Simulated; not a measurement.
Program: an electronic-structure code.

Input file:

```yaml
crystal:
  periodic: [false, false, false]
  atoms:
    - { symbol: Ta, position_ang: [0.197595, -0.066795, -0.192365] }
    - { symbol: F, position_ang: [1.852857, 0.794909, -0.345346] }
    - { symbol: F, position_ang: [0.373891, -0.271117, 1.686946] }
    - { symbol: Cl, position_ang: [-0.244427, -0.025793, -2.496804] }
    - { symbol: F, position_ang: [-1.008001, 1.339195, 0.101473] }
    - { symbol: Cl, position_ang: [-1.510092, -1.957525, 0.019553] }
    - { symbol: O, position_ang: [1.299784, -1.868639, -0.402803] }
    - { symbol: Al, position_ang: [0.282032, -3.450916, -0.296215] }
    - { symbol: H, position_ang: [0.129028, -4.125849, -1.729155] }
    - { symbol: H, position_ang: [0.561636, -4.210966, 1.073087] }
    - { symbol: H, position_ang: [2.266797, -1.849605, -0.532172] }
magnetization:
  spin_polarized: true
  initial_magnetization: 1
basis:
  gaussian: { orbitals: def2-SVP }
hamiltonian:
  xc: pbe
neb:
  order_check: false
  images: 6
  f_tol: 0.05
  max_iterations: 8
  climbing: false
  final_atoms:
    - { symbol: Ta, position_ang: [0.0834173, -0.24801674, -0.04274956] }
    - { symbol: F, position_ang: [2.07557073, -0.48983245, -1.33142454] }
    - { symbol: F, position_ang: [1.16064963, 0.99187999, 0.85919836] }
    - { symbol: Cl, position_ang: [-0.43128438, 1.03658478, -1.91193849] }
    - { symbol: F, position_ang: [-1.31235513, -0.05814797, 1.17783253] }
    - { symbol: Cl, position_ang: [-1.38894298, -2.07497614, -1.19304817] }
    - { symbol: O, position_ang: [0.99055571, -1.82725936, 0.38287238] }
    - { symbol: Al, position_ang: [0.19212373, -3.44715559, -0.1221796] }
    - { symbol: H, position_ang: [1.09806046, -4.12168697, -1.24838623] }
    - { symbol: H, position_ang: [-0.50168949, -4.17957923, 1.10651193] }
    - { symbol: H, position_ang: [2.23499442, -1.27491131, -0.79048961] }
  initial_path:
    images:
      - { positions_ang: [[0.197595, -0.066795, -0.192365], [1.852857, 0.794909, -0.345346], [0.373891, -0.271117, 1.686946], [-0.244427, -0.025793, -2.496804], [-1.008001, 1.339195, 0.101473], [-1.510092, -1.957525, 0.019553], [1.299784, -1.868639, -0.402803], [0.282032, -3.450916, -0.296215], [0.129028, -4.125849, -1.729155], [0.561636, -4.210966, 1.073087], [2.266797, -1.849605, -0.532172]] }
      - { positions_ang: [[0.14975072, -0.04836909, -0.12403345], [1.98201062, 0.56316529, -0.27728916], [0.31285181, -0.20294243, 1.7684379], [-0.21355607, -0.00803853, -2.47408343], [-0.98306251, 1.43506465, 0.11172622], [-1.42643093, -2.0077976, 0.04187047], [1.1207566, -1.87920576, -0.60583723], [0.34951172, -3.48553079, -0.35649604], [0.22065054, -4.30820225, -1.66686527], [0.52996421, -4.10507984, 1.06024213], [2.15865329, -1.64616464, -0.59147312]] }
      - { positions_ang: [[0.10190643, -0.02994317, -0.05570191], [2.11116424, 0.33142157, -0.20923232], [0.25181263, -0.13476787, 1.8499298], [-0.18268514, 0.00971594, -2.45136286], [-0.95812401, 1.5309343, 0.12197944], [-1.34276986, -2.0580702, 0.06418794], [0.94172919, -1.88977252, -0.80887146], [0.41699145, -3.52014559, -0.41677709], [0.31227308, -4.4905555, -1.60457555], [0.49829242, -3.99919368, 1.04739726], [2.05050959, -1.44272428, -0.65077425]] }
      - { positions_ang: [[0.05406215, -0.01151726, 0.01262964], [2.24031786, 0.09967786, -0.14117548], [0.19077344, -0.0665933, 1.93142169], [-0.15181421, 0.0274704, -2.4286423], [-0.93318552, 1.62680395, 0.13223266], [-1.25910879, -2.1083428, 0.08650541], [0.76270179, -1.90033929, -1.01190569], [0.48447117, -3.55476038, -0.47705813], [0.40389562, -4.67290875, -1.54228582], [0.46662063, -3.89330752, 1.03455239], [1.94236588, -1.23928392, -0.71007537]] }
      - { positions_ang: [[0.03775104, -0.03740608, 0.03400327], [2.27213411, -0.08385663, -0.28204385], [0.30316753, 0.11383484, 1.81317203], [-0.17850813, 0.17923866, -2.34509008], [-0.97666468, 1.42718353, 0.28599831], [-1.24180179, -2.12512154, -0.08672333], [0.71852632, -1.89442791, -0.89966635], [0.47162713, -3.55422318, -0.45219593], [0.54232882, -4.67231417, -1.47360457], [0.31471699, -3.8888237, 1.03932738], [1.93782266, -1.15718482, -0.74697788]] }
      - { positions_ang: [[0.05297313, -0.10760963, 0.00841899], [2.20661298, -0.21918191, -0.63183741], [0.5889949, 0.40651656, 1.49518081], [-0.26276688, 0.4650207, -2.20070622], [-1.0885615, 0.93207303, 0.58327638], [-1.29084885, -2.10840641, -0.45549828], [0.80920278, -1.87203839, -0.47215344], [0.37845933, -3.51853398, -0.34219049], [0.7275727, -4.48877177, -1.39853179], [0.0425815, -3.98574221, 1.06172223], [2.03687991, -1.19642698, -0.76148179]] }
      - { positions_ang: [[0.06819521, -0.17781319, -0.01716528], [2.14109186, -0.35450718, -0.98163098], [0.87482226, 0.69919827, 1.17718958], [-0.34702563, 0.75080274, -2.05632235], [-1.20045831, 0.43696253, 0.88055446], [-1.33989592, -2.09169127, -0.82427322], [0.89987924, -1.84964888, -0.04464053], [0.28529153, -3.48284479, -0.23218504], [0.91281658, -4.30522937, -1.32345901], [-0.229554, -4.08266072, 1.08411708], [2.13593717, -1.23566915, -0.7759857]] }
      - { positions_ang: [[0.0834173, -0.24801674, -0.04274956], [2.07557073, -0.48983245, -1.33142454], [1.16064963, 0.99187999, 0.85919836], [-0.43128438, 1.03658478, -1.91193849], [-1.31235513, -0.05814797, 1.17783253], [-1.38894298, -2.07497614, -1.19304817], [0.99055571, -1.82725936, 0.38287238], [0.19212373, -3.44715559, -0.1221796], [1.09806046, -4.12168697, -1.24838623], [-0.50168949, -4.17957923, 1.10651193], [2.23499442, -1.27491131, -0.79048961]] }
```

Command:

```bash
$ dft run input.yaml --threads 4 --pin off --max-ram 5120MiB --backend cpu --events-out ev --progress --plain --runs-dir out
```

Q: Does this input run?

A: The input was rejected before any iteration.

```
Error: a molecule whose nuclei and cores have a total charge of 98 cannot have a net charge of 0 together with 1 unpaired electrons
```

Cost: the PBE/def2-SVP path search behind this (11 atoms in its input) lasted 0.04 s of wall time on 4 threads of Arm Neoverse V1. The host was shared, so the time is rough. The program was a development build.
